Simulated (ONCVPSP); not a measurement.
## LDA (Perdew-Zunger) ONCV dataset for Pu (Z = 94), fully relativistic all-electron reference.

ONCVPSP 4.0.1 input, shortened (lines: element, Z, core and valence counts, functional; n l f; lmax; l rc ep ncon nbas qcut; lloc lpopt rc5 dvloc0; l nproj debl; icmod fcfact rcfact), LDA (Perdew-Zunger), fully relativistic:

```
  Pu 94.00   15    2        3      upf
    1    0    2.00
    2    0    2.00
    2    1    6.00
    3    0    2.00
    3    1    6.00
    3    2   10.00
    4    0    2.00
    4    1    6.00
    4    2   10.00
    4    3   14.00
    5    0    2.00
    5    1    6.00
    5    2   10.00
    6    0    2.00
    6    1    6.00
    5    3    6.00
    7    0    1.75
    3
    0    2.80    0.00    4    9    2.60
    1    2.50    0.24    4    7    2.90
    2    2.60    0.14    5    9    4.00
    3    1.60    0.00    3    8   11.10
    4    5    1.45    6.00
    0    2    0.40
    1    2    0.50
    2    2    0.60
    3    3    2.80
    0    0.00    0.00
```

Open shells are filled in proportion to 2j + 1.

Question: Does the generator finish with these settings?

Answer: No. ONCVPSP 4.0.1 stopped with "optimize: ERROR ps0norm > uunorm, code will stop": the continuity conditions at rc already need more norm inside rc than the all-electron wave has, so norm conservation cannot be met. It happened in the s channel.

Time and hardware: the ONCVPSP run behind this lasted 0.41 s of wall time on one thread (processor not recorded).
